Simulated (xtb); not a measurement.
Here is a job for xtb.
```
$ xtb mol.xyz --gfn 2 --uhf 1 --gbsa water --json

# file mol.xyz
18

C      1.38783337    -1.67713362    -0.49869636
C      0.79873560    -0.41684391     0.00159427
O      1.56256697     0.70592981     0.12310994
B      0.71090051     1.76643767     0.29491471
O     -0.59015660     1.38139942     0.26214498
C     -0.65228721    -0.03006612     0.05195812
C     -1.39560536    -0.31547624    -1.26577292
C     -1.40075495    -0.68264337     1.22658614
H      2.42266284    -1.74844629    -0.17117652
H      1.38034292    -1.73094878    -1.59463291
H      0.82869591    -2.53095126    -0.11943654
H      1.06725639     2.85930756     0.44861849
H     -2.40410858     0.08499364    -1.20716015
H     -0.87726423     0.16310918    -2.09326871
H     -1.44018145    -1.38639621    -1.44029850
H     -0.89157880    -0.45513150     2.15976303
H     -2.41410674    -0.29358893     1.27639362
H     -1.43303248    -1.75979002     1.09056981
```

What does this run give for the dipole moment, partial charges in atom order, total energy?


The dipole moment comes out as 3.21 D and the partial charges in atom order is C1 -0.12, C2 0.05, O3 -0.33, B4 0.43, O5 -0.37, C6 0.14, C7 -0.13, C8 -0.13, H9 0.07, H10 0.07, H11 0.07, H12 -0.10, H13 0.06, H14 0.05, H15 0.06, H16 0.05, H17 0.06, H18 0.06. The total energy is -25.2192 Eh.
